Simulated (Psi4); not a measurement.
C2H2, charge +1, doublet, at a GFN2-xTB geometry that is cis-bent, though the acetylene cation is linear in its ground state (a state made from the parent by changing its charge; the spin is typed, not shown lowest).

The Psi4 input:
```
memory 2 GB

molecule mol {
1 2
C    -0.005518    0.032082    0.612324
C    -0.017105    0.044938   -0.611300
H     0.052121   -0.213586   -1.666241
H     0.083618   -0.248535    1.660100
}

set {
  basis aug-cc-pvtz
  reference uks
}

energy('blyp')
print_variables()
```

**Question.** What does this run give for the total energy, number of basis functions, nuclear repulsion energy, <S^2>?

**Answer.** 
```yaml
total_energy: -76.9170 Eh
number_of_basis_functions: 138
nuclear_repulsion_energy: 24.3309 Eh
"<S^2>": 0.752
```

These values belong to the state on which the SCF converged, which isn't shown to be the lowest.
